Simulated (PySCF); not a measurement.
# Rf⁸⁷⁺: ionisation energy

Rf⁸⁷⁺ [Ne] 3s2 3p5 (2P) → Rf⁸⁸⁺ [Ne] 3s2 3p4 (3P), as a difference of total energies. Computed with PySCF 2.14 in an uncontracted even-tempered set (16 s from 34 bohr⁻², ratio 2.5; 13 p from 44 bohr⁻², ratio 2.5; 4 d from 170 bohr⁻², ratio 2.7; 4 f from 260 bohr⁻², ratio 2.7), with the spin-free X2C one-electron Hamiltonian (Gaussian nucleus). Correlated levels: outer shells: 1s2 frozen; virtual orbitals above 40 to 60 times the deepest correlated orbital energy dropped. The calculations carry no spin-orbit coupling.

| method | ionisation energy (eV) |
| --- | --- |
| UHF | 13736.4 |
| LDA | 13736.7 |
| PBE | 13739.2 |
| PBE0 | 13739.0 |
| r2SCAN | 13740.4 |
| revPBE | 13739.1 |
| PW91 | 13740.5 |
| MP2 (outer shells) | 13737.9 |
| SCS-MP2 (outer shells) | 13737.8 |

Spin-orbit coupling is strong in these open shells (close to jj coupling). The scalar numbers leave it out and a first-order estimate fails, so it can dominate the gap to the real levels.

Breit and QED terms and the two-electron picture change are absent.

For comparison: 13190 ± 250 eV (theoretical estimate listed by NIST; NIST Atomic Spectra Database, ionization energies).
